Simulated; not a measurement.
Consider the cleavage of the Si–B bond: `CB(F)[SiH3]` + `C=CNC` → `C=CN(C)[SiH3]` + `CBF`.

Computed with an electronic-structure code on PBE0-D4/def2-TZVP structures; ΔE is electronic, products minus reactants. CCSD(T)/CBS is the MP2 limit (def2-TZVPP, def2-QZVPP) plus CCSD(T) − MP2 in def2-TZVPP, frozen cores. This one scheme is used for every species. Functionals use def2-TZVPP. Each species was taken in one conformer, which may not be the lowest.

| level | ΔE (eV) |
| --- | --- |
| BLYP-D4 | -0.77 |
| revPBE | -0.54 |
| SCS-MP2/def2-TZVPP | -0.96 |
| CCSD/def2-TZVPP | -0.86 |

(1) What does CCSD(T)/CBS give? (Best estimate.)

Largest T1 diagnostic among the species: 0.013.

Results:

(1) The program gave: -0.87 eV. The listed levels differ from it by 0.10, 0.33, -0.09, 0.01 eV.

From PBE to PBE0 (25 % exact exchange), in def2-TZVPP and without D4, ΔE moves by −0.08 eV. At CCSD(T), def2-SVP lies +0.08 eV from the extrapolated value and def2-TZVPP +0.01 eV. Leaving LDA and LC-ωPBE aside and taking each functional with its dispersion term where it has one, the values, not all of them listed here, spread over 0.25 eV, from BHLYP-D4 to PBE-D4. LDA lies −0.10 eV from PBE without D4.

CCSD(T)/CBS has its own doubt, a few kJ/mol and more with outer-core shells, so smaller differences from it don't rank the levels.

Wall-clock times of runs on species here (7 to 14 atoms): LC-wPBE/def2-TZVPP single point, 1.9 s on 2 threads; PBE0-D4/def2-TZVP vibrational analysis (4 runs), 48 s to 3.8 min each on 2 to 4 threads. They ran on AMD EPYC 7R13 or Intel Xeon Platinum 8259CL (where recorded). Some hosts were shared with other jobs. The program was a development build.
